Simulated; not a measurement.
Reactions of CH₅GeNO₂, SMILES `N=[C](O)[GeH2][OH]`.

Program: an electronic-structure code. Geometries: PBE0-D4/def2-TZVP. ΔE: electronic, gas phase. CCSD(T)/CBS is the MP2 limit (def2-TZVPP, def2-QZVPP) plus CCSD(T) − MP2 in def2-TZVPP, frozen cores. This one scheme is used for every species, atoms too. Open shells (•) are unrestricted, without spin–orbit coupling. Spin–orbit coupling would lower the free atoms: a little for C, O; clearly for Ge. For Ge outer-core shells are correlated without core-valence functions, so the limit isn't a true one: a few kJ/mol of doubt a bond, and 10 to 20 or more in all where bonds break to atoms. Scalar relativity is left out up to krypton. Each species was taken in one conformer, which may not be the lowest.

(1) Order these by ΔE at CCSD(T)/CBS, lowest first. (An estimate is asked.)
A. `N=[C](O)[GeH2][OH]` → `[GeH2]` + `N=C(O)O`
B. `N=[C](O)[GeH2][OH]` + H₂S → `[OH][GeH2][SH]` + `N=CO`
C. `N=[C](O)[GeH2][OH]` + H₂ → `N=[C](O)[GeH3]` + H₂O
D. `N=[C](O)[GeH2][OH]` → C• + Ge• + 5 H• + N• + 2 O•
E. `N=[C](O)[GeH2][OH]` + NH₃ → `N=[C](O)[GeH2][NH2]` + H₂O
F. `N=[C](O)[GeH2][OH]` + `N[SiH](O)Cl` → `[OH][GeH2][NH][SiH](O)Cl` + `N=CO`
G. `N=[C](O)[GeH2][OH]` + CH₃NH₂ → `CNC(=N)O` + `[OH][GeH3]`
H. `N=[C](O)[GeH2][OH]` + H–F → `[OH][GeH2][F]` + `N=CO`

Largest T1 diagnostic: 0.014, for `N=CO`.

## Answers

(1) H (-0.93 eV), B (-0.78 eV), F (-0.60 eV), G (-0.13 eV), C (-0.02 eV), E (+0.16 eV), A (+2.11 eV), D (+37.29 eV).

Wall times of runs on species here (2 to 12 atoms): PBE0-D4/def2-TZVPP single point (18 runs), 0.05 to 4.1 s each on 2 to 4 threads, plus one NVIDIA H100 GPU for one of the runs; MP2/def2-QZVPP single point (9 runs), 4.9 to 24 s each on 2 to 4 threads, plus one NVIDIA H100 GPU for one of the runs. They ran on various AMD EPYC, Arm Neoverse and Intel Xeon processors (where recorded). Some hosts and some GPUs were shared, and the program was a development build.
